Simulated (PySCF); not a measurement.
H$_{3}$ClSi, charge -1, doublet, at the geometry of the source list (a state made from the parent by changing its charge; the spin is typed, not shown lowest) (in this run its highest filled SCF level lies above zero, so its values depend strongly on the basis, on diffuse functions most of all). Base run: DF-HF/aug-cc-pVDZ (PySCF).

The PySCF input:
```python
from pyscf import gto, scf
import numpy

mol = gto.M(
    atom='''
Si   -0.129100   -0.005700   -0.004600
Cl    1.878100    0.083600    0.067600
H    -0.504300   -0.998400   -1.005300
H    -0.630000    1.313800   -0.372600
H    -0.614800   -0.393300    1.315000
''',
    basis='aug-cc-pvdz',
    charge=-1,
    spin=1,
    verbose=4,
)
print('smallest overlap eigenvalue', numpy.linalg.eigvalsh(mol.intor('int1e_ovlp'))[0])

mf = scf.UHF(mol)
mf = mf.density_fit(auxbasis='def2-universal-jkfit')
mf.kernel()
```

Variants of this job, named by their change:

```csv
change,ΔE vs base (mEh),basis functions,orbitals kept,SCF cycles,outcome
base,0.000,81,81,17,converged
remove_linear_dep_ threshold = 1e-6,0.000,81,81,17,converged
remove_linear_dep_ threshold = 1e-2,-,81,-,50,not converged
remove_linear_dep_ threshold = 1e-4,0.000,81,81,17,converged
cart = on,-1.561,85,85,15,converged
remove_linear_dep_ threshold = 1e-5,0.000,81,81,17,converged
remove_linear_dep_ threshold = 1e-8,0.000,81,81,17,converged
remove_linear_dep_ threshold = 1e-3,-,81,-,50,not converged
uncontracted = on (with basis='unc-aug-cc-pvdz'),-1.431,133,133,17,converged
```

Open shells are given as the SCF converged; they aren't shown to be the lowest states, and a large step between rows can be another state.
